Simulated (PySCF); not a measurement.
## ³³S chemical shifts

[PySCF: shieldings: GIAO PBE0/pcSseg-1; GFN2-xTB structure; a single conformation; relativity neglected; rapidly exchanging positions averaged; isolated molecule]

Shieldings were converted by a linear fit to measured shifts: ³³S (scatter 33.3 ppm rms vs sulfate, solution or neat liquid). Occasional misses reach two or three times the rms, and more in compound classes unlike the fitted ones.

**Question.** Give the ³³S shifts of `O=[S@]1[C@H]2CC[C@@H]1CC2`, `O=C(Cl)c1sccc1[SiH3]`, `COC(=S)CC1CC1`, `C=C/C(C)=C/[S@@](C)=O`, `CC#CC[S@](=O)CC`.

**Answer.** 
```
                 compound           environment  δ (ppm)
O=[S@]1[C@H]2CC[C@@H]1CC2      sulfoxide sulfur        8
     O=C(Cl)c1sccc1[SiH3]  aromatic ring sulfur      -51
            COC(=S)CC1CC1         thione sulfur       93
    C=C/C(C)=C/[S@@](C)=O      sulfoxide sulfur      -21
          CC#CC[S@](=O)CC      sulfoxide sulfur       21
```

**Question.** Order these by ³³S shift, lowest first.
A. C=P(C)(C)CSC
B. O=[S@]1[C@H]2CC[C@@H]1CC2
C. COC(=S)CC1CC1
D. CS/C(C)=C/C(C)=O
E. C=Cc1ccsc1C(=O)Cl

**Answer.** A (-361 ppm, sulfide sulfur), D (-260 ppm, sulfide sulfur), E (-67 ppm, aromatic ring sulfur), B (8 ppm, sulfoxide sulfur), C (93 ppm, thione sulfur).

Time and hardware: 10 timed runs behind this (PBE0/pcSseg-1 NMR shielding; inputs of 14 to 20 atoms) needed 24 s to 1.9 min of wall time each (median 32 s), on one thread of various AMD EPYC, Arm Neoverse and Intel Xeon processors (where recorded). Some hosts were shared with other jobs, which can slow a run.
